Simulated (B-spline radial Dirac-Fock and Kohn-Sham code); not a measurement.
# Cm⁹⁺: L2-M23M23 lines in intermediate coupling

System: Cm⁹⁺, configuration [Xe] 4f14 5d10 5f5 6s2 6p2.

Input of the calculation (task.json; shells as n, l, electrons):

```json
{"items": [{
  "Z": 96,
  "q": 9,
  "cfg": [[1, 0, 2], [2, 0, 2], [2, 1, 6], [3, 0, 2], [3, 1, 6], [3, 2, 10], [4, 0, 2], [4, 1, 6], [4, 2, 10], [4, 3, 14], [5, 0, 2], [5, 1, 6], [5, 2, 10], [5, 3, 5], [6, 0, 2], [6, 1, 2]],
  "A": 247,
  "rrms": 5.8153,
  "do": ["binding", "quiet", "double"]
}]}
```

Command: `python xray_run.py task.json out`

Model: Dirac-Fock energy differences between relaxed states, corrected for Breit and QED terms. Program: a B-spline atomic structure program. The two-hole levels come from diagonalising the Coulomb interaction among the jj configurations; intensities are independent-particle Coulomb rates. Kinetic energies are from the vacuum level. No correlation. Open outer shells are spectators and are not coupled to the holes.

```
kinetic energy (eV)  J  leading jj holes (weight)  leading LS term (weight)  intensity (%)
            11493.7  0                M2M2 (1.00)                ³P0 (0.66)           29.2
            12608.2  2                M2M3 (1.00)                ¹D2 (0.67)           47.7
            12621.1  1                M2M3 (1.00)                ³P1 (1.00)           22.1
            13695.8  0                M3M3 (1.00)                ¹S0 (0.66)            0.6
            13721.8  2                M3M3 (1.00)                ³P2 (0.67)            0.4
```

The strongest line, by its leading LS label ¹D2, lies at 12608.2 eV. The mean weight of the leading component is 1.00 in jj and 0.73 in LS coupling, so jj labels describe these levels better.
